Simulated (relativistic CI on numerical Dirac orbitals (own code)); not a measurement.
Radial Dirac CI calculation of Pu²¹⁺.

Command:

```sh
python run_levels.py task.json out
```

Input:

```
atom Pu  Z=94  charge=21  electrons=73
nucleus A=244  rms_radius_fm=5.8948
hamiltonian dirac-coulomb  breit=on  qed=on  c_scale=1
orbitals kli  potential=per-configuration
slater_scale 1
correlation none
mixing on
grid step=0.0125 r_max=11.8
scf mixing=0.4 start=green max_iterations=72 tolerance=1e-14 node_fill=0.05
configurations
  [Xe] 4f14 5d5
  [Kr] 4d10 4f14 5s2 5p5 5d6
  [Xe] 4f14 5d4 6s
  [Kr] 4d10 4f14 5s 5p6 5d6
  [Xe] 4f14 5d3 6s2
end
```

Output:

```
SCF 1: [Xe] 4f14 5d5
 iter      energy (Ha)   residual   last orbital (Ha)
    1    -29124.121293   7.66e+00    -38.08179
    2    -29427.456894   3.54e+00    -27.28137
    3    -29500.853826   4.55e-01    -19.98729
    4    -29502.541823   3.38e-01    -20.25744
    5    -29503.148005   2.17e-02    -19.60386
    6    -29503.147832   6.41e-03    -19.58188
    7    -29503.149144   8.12e-04    -19.57933
    8    -29503.149239   4.46e-05    -19.58016
    9    -29503.149242   4.67e-05    -19.58015
   10    -29503.149238   5.56e-07    -19.58009
   11    -29503.149238   2.93e-07    -19.58009
   12    -29503.149238   6.30e-10    -19.58009
   13    -29503.149238   4.90e-11    -19.58009
   14    -29503.149238   2.22e-12    -19.58009
   15    -29503.149238   4.89e-12    -19.58009
   16    -29503.149238   1.75e-12    -19.58009
   17    -29503.149238   1.57e-12    -19.58009
   18    -29503.149238   1.07e-12    -19.58009
   19    -29503.149238   1.04e-12    -19.58009
   20    -29503.149238   4.70e-13    -19.58009
   21    -29503.149238   2.09e-13    -19.58009
   22    -29503.149238   3.87e-14    -19.58009
   23    -29503.149238   4.98e-14    -19.58009
   24    -29503.149238   3.78e-14    -19.58009
   25    -29503.149238   1.82e-14    -19.58009
   26    -29503.149238   2.04e-14    -19.58009
   27    -29503.149238   2.33e-14    -19.58009
   28    -29503.149238   6.15e-14    -19.58009
      ... 157 steps not shown
SCF 5: [Xe] 4f14 5d3 6s2
 iter      energy (Ha)   residual   last orbital (Ha)
   17    -29494.027344   1.16e-12    -15.34208
   18    -29494.027344   8.37e-13    -15.34208
   19    -29494.027344   8.01e-13    -15.34208
   20    -29494.027344   4.54e-13    -15.34208
   21    -29494.027344   1.63e-13    -15.34208
   22    -29494.027344   9.19e-14    -15.34208
   23    -29494.027344   6.38e-14    -15.34208
   24    -29494.027344   5.62e-14    -15.34208
   25    -29494.027344   4.55e-14    -15.34208
   26    -29494.027344   1.18e-14    -15.34208
   27    -29494.027344   4.04e-14    -15.34208
   28    -29494.027344   9.65e-15    -15.34208
orbital energies (Ha): 4d5/2 -45.7532  4f5/2 -33.0498  4f7/2 -32.5754  5s -28.9105  5p1/2 -26.4302  5p3/2 -23.8305  5d3/2 -20.0243  5d5/2 -19.5801
configuration averages (Ha): Dirac-Coulomb, Breit, QED
  5s2 5p6 5d5                 -29503.149238   40.590609   28.737423
  5s2 5p5 5d6                 -29497.934899   40.567538   28.732721
  5s2 5p6 5d4 6s              -29498.652149   40.592670   28.749962
  5s 5p6 5d6                  -29493.443998   40.569746   28.706299
  5s2 5p6 5d3 6s2             -29494.027344   40.594839   28.762685
levels: no., configuration, term, J, E (cm-1), weight
   1 5s2 5p6 5d5            4P   5/2              0.0  0.28
   2 5s2 5p6 5d5            6S   5/2          67905.8  0.38
   3 5s2 5p6 5d5            4G   7/2          92813.0  0.36
   4 5s2 5p6 5d5            4D   3/2          94754.9  0.41
   5 5s2 5p6 5d5            2H   11/2         98194.8  0.41
   6 5s2 5p6 5d5            4G   9/2         106088.3  0.34
   7 5s2 5p6 5d5            4D   5/2         111050.7  0.32
   8 5s2 5p6 5d5            4P   1/2         115153.5  0.47
   9 5s2 5p6 5d5            2F   7/2         121245.7  0.39
  10 5s2 5p6 5d5            2D   3/2         149206.2  0.57
  11 5s2 5p6 5d5            2D   5/2         159723.3  0.30
  12 5s2 5p6 5d5            4D   7/2         175350.2  0.52
  13 5s2 5p6 5d5            2I   11/2        179156.7  0.51
  14 5s2 5p6 5d5            4G   9/2         182291.7  0.57
lowest total energy -29434.754246 Ha
end: converged
```

Against the reference input this run has: SCF tolerance 1e-14. The reference run ends at -29434.754246 Ha with Breit and QED terms. The iteration limit was 72 against 150. The change (SCF tolerance 1e-14) leaves the energy and the levels as they were.

Run time about 0.91 s of CPU on one thread of Neoverse-V2 (shared host).
